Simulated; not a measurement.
Reactions of `[OH][SnH2][SiH2]Cl`.

Gas-phase electronic energies from the program, PBE0-D4/def2-TZVP geometries. CBS: MP2 limit from def2 TZ/QZ plus the TZ coupled-cluster correction, frozen cores. This one scheme is used for every species. DFT in def2-TZVPP. def2 core potentials past Kr. For Ge, Nb, Sn outer-core shells are correlated without core-valence functions, which leaves a few kJ/mol of doubt a bond. Scalar relativity is left out up to krypton. Each species was taken in one conformer, which may not be the lowest. Close contacts that the SMILES don't draw, and that count in the energies: O···B 1.68 Å in `BCO`.

```csv
reaction,MP2/CBS(def2) (kJ/mol),PBE-D4 (kJ/mol),B2PLYP (kJ/mol),ωB97M-V (kJ/mol)
`[OH][SnH2][SiH2]Cl` + BH₃ → `[BH2][SnH2][OH]` + `[SiH3]Cl`,29,31,25,26
`[OH][SnH2][SiH2]Cl` + `O[SiH2][S][GeH3]` → `Cl[SiH2][S][GeH3]` + `O[SiH2][SnH2][OH]`,12,13,13,14
`[OH][SnH2][SiH2]Cl` + `CNC` → `C[N](C)[SnH2][OH]` + `[SiH3]Cl`,10,33,20,21
`[OH][SnH2][SiH2]Cl` + `BN[SiH3]` → `B[SiH2]Cl` + `[OH][SnH2][NH][SiH3]`,162,174,166,167
`[OH][SnH2][SiH2]Cl` + `BCO` → `[OH][SnH2][OH]` + `BC[SiH2]Cl`,-144,-108,-134,-129
`[OH][SnH2][SiH2]Cl` + `N[SiH3]` → `[OH][SnH2][NH][SiH3]` + `[SiH3]Cl`,-7,16,-2,0
`[OH][SnH2][SiH2]Cl` + PH₃ → `P[SiH2]Cl` + `[OH][SnH3]`,0,2,0,-2
`[OH][SnH2][SiH2]Cl` + `BCCl` → `[OH][SnH2][Cl]` + `BC[SiH2]Cl`,-181,-157,-171,-174
`[OH][SnH2][SiH2]Cl` + `[NH]=[Nb]([NH2])([NH2])[OH]` → `O[SiH2][SnH2][OH]` + `[NH]=[Nb]([NH2])([NH2])[Cl]`,-45,-31,-40,-32
`[OH][SnH2][SiH2]Cl` + `O=[CH][GeH2][Cl]` → `O=[CH][SnH2][OH]` + `Cl[SiH2][GeH2][Cl]`,11,10,11,10
```

**Question.** Give the CCSD(T)/CBS values in the same order. (Estimate.)

**Answer.** The calculation gave: 26, 13, 15, 159, -136, -4, 2, -172, -37, 9 kJ/mol.

Largest T1 diagnostic: 0.020, for `[NH]=[Nb]([NH2])([NH2])[OH]`.

Wall times of runs on species here (4 to 14 atoms): PBE-D4/def2-TZVPP single point (26 runs), 0.65 to 3.8 s each on 2 to 4 threads, plus one NVIDIA H100 GPU for one of the runs; PBE0-D4/def2-TZVP vibrational analysis (22 runs), 3.5 s to 3 min each on 2 to 4 threads. They ran on various AMD EPYC and Arm Neoverse processors (where recorded). Some hosts and some GPUs were shared, so the times are rough. The program was a development build.
